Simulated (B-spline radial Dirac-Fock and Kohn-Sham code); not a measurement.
**Cf²⁺: K-LL lines in intermediate coupling**

System: californium as Cf²⁺, [Rn] 5f10.

Method: ΔSCF Dirac-Fock with Breit, self-energy and vacuum polarisation, finite nucleus, configuration average. Computed with a B-spline atomic structure program. The two-hole levels come from diagonalising the Coulomb interaction among the jj configurations; intensities are independent-particle Coulomb rates. Kinetic energies are from the vacuum level. The model has no electron correlation. Open outer shells are spectators and are not coupled to the holes. The rates lack the Breit term, which in heavy atoms raises K-L1L1 and K-L1L2. Labels follow the leading weight; the literature often keeps the label of the LS limit.

```csv
kinetic energy (eV),J,leading jj holes (weight),leading LS term (weight),intensity (%)
82513.1,0,L1L1 (1.00),¹S0 (1.00),17.4
83424.1,1,L1L2 (1.00),³P1 (0.65),25.5
83482.7,0,L1L2 (1.00),³P0 (1.00),5.0
84220.6,0,L2L2 (1.00),³P0 (0.66),2.3
88617.4,1,L1L3 (1.00),¹P1 (0.65),9.9
88737.1,2,L1L3 (1.00),³P2 (1.00),3.2
89521.1,2,L2L3 (1.00),¹D2 (0.67),28.4
89555.2,1,L2L3 (1.00),³P1 (1.00),0.2
94710.6,0,L3L3 (1.00),¹S0 (0.66),0.7
94781.6,2,L3L3 (1.00),³P2 (0.67),7.5
```

The strongest line, by its leading LS label ¹D2, lies at 89521.1 eV. The mean weight of the leading component is 1.00 in jj and 0.80 in LS coupling, so jj labels describe these levels better.
